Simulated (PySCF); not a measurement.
Input of a run (PBE0-D3(BJ)/def2-SVP geometry optimisation, gas phase (PySCF 2.14.0)), started from GFN2-xTB:
```
{"job": {"xc": "PBE0", "basis": "def2-SVP", "d3": "d3bj", "grid": 1, "kind": "geom"}, "charge": 0, "multiplicity": 1}
C     -1.338565     2.263539     0.054471
C     -1.253097     1.084273     0.231669
C     -1.113553    -0.347679     0.445790
C      0.274950    -0.732607     0.346102
C      1.444291    -1.019647     0.255733
C      2.756384    -1.370322     0.158039
N      3.862707    -1.670690     0.077768
H     -1.433705     3.296636    -0.098743
H     -1.698105    -0.891366    -0.305624
H     -1.492425    -0.607484     1.441032
```

Output (energies in Eh, forces in Eh/bohr):
```
step   0  E = -284.47903959  max force = 0.032945
step   1  E = -284.48136918  max force = 0.003451
step   2  E = -284.48141172  max force = 0.000654
step   3  E = -284.48143041  max force = 0.001016
step   4  E = -284.48143276  max force = 0.000378
optimisation converged
```

Task: Summarise the run.

Result: The energy falls by 6.3 kJ/mol over 5 energy and gradient evaluations, the largest force component goes from 0.0329 to 3.8e-04 Eh/bohr, and the atoms move by 0.097 Å rms after alignment. The bond that changes most is C1–H8 (terminal alkyne carbon to alkyne hydrogen), which lengthens by 0.026 Å. Bonds longer at the end by more than 0.005 Å: 9 of 9; shorter: 0. Among the angles that change most is C2–C3–C4, from 110.1° to 113.5°. The energy never rose by more than 1e-6 Eh on the way. The first step brought 97 % of the lowering.

Task: What are the final bond lengths?

Result: C1≡C2 1.209 Å, C2–C3 1.461 Å, C3–C4 1.458 Å, C4≡C5 1.214 Å, C5–C6 1.375 Å, C6≡N7 1.163 Å, C1–H8 1.074 Å, C3–H9 1.105 Å, C3–H10 1.105 Å. Numbering counts from 1 in the input's order; the species is `C#CCC#CC#N`.

The run used 113 basis functions and 40 SCF cycles in all.

Whether it is a minimum is left open (no frequencies).

Timing: the PBE0-D3(BJ)/def2-SVP geometry optimisation behind this (10 atoms in its input) took 26 s of wall time on one thread (processor not recorded).
